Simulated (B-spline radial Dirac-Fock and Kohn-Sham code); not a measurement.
# Subshell cross sections of Rn⁴⁺, photon energy 779 eV

System: the Rn⁴⁺ ion, [Xe] 4f14 5d10 6s2 6p2.

Level of theory: Dirac-Hartree-Slater photoionisation with all multipoles and Dirac-Fock thresholds; a radial B-spline solver. The asymmetry parameter β is from the dipole term alone. Kinetic energies are from the vacuum level. Open shells are spread statistically over j, without multiplet splitting.

| subshell | electrons | binding (eV) | kinetic (eV) | σ (kb) | β |
| --- | --- | --- | --- | --- | --- |
| 4d3/2 | 4 | 617.8 | 161.2 | 228 | -0.34 |
| 4d5/2 | 6 | 588.5 | 190.5 | 381 | 0.02 |
| 4f5/2 | 6 | 282.7 | 496.3 | 944 | 0.66 |
| 4f7/2 | 8 | 275.9 | 503.1 | 1230 | 0.70 |
| 5s | 2 | 268.0 | 511.0 | 21.8 | 1.67 |
| 5p1/2 | 2 | 213.9 | 565.1 | 16.6 | 0.96 |
| 5p3/2 | 4 | 181.2 | 597.8 | 59.6 | 1.03 |
| 5d3/2 | 4 | 100.5 | 678.5 | 52.3 | 0.68 |
| 5d5/2 | 6 | 96.08 | 682.9 | 80.3 | 0.96 |
| 6s | 2 | 66.24 | 712.8 | 4.73 | 1.71 |
| 6p1/2 | 0.67 | 53.03 | 726.0 | 1.07 | 1.14 |
| 6p3/2 | 1.33 | 47.72 | 731.3 | 3.48 | 1.14 |

Branching ratios of the spin-orbit partners (statistical value in brackets): 4d 1.67 (1.50), 4f 1.30 (1.33), 5p 3.58 (2.00), 5d 1.54 (1.50), 6p 3.25 (2.00).

Run: 5.2 s of CPU time on 1 thread of Intel(R) Xeon(R) 6975P-C (shared host), peak memory 0.46 GiB.

Values without a named source are computed, but for edge energies of neutral atoms, which are taken from tables.
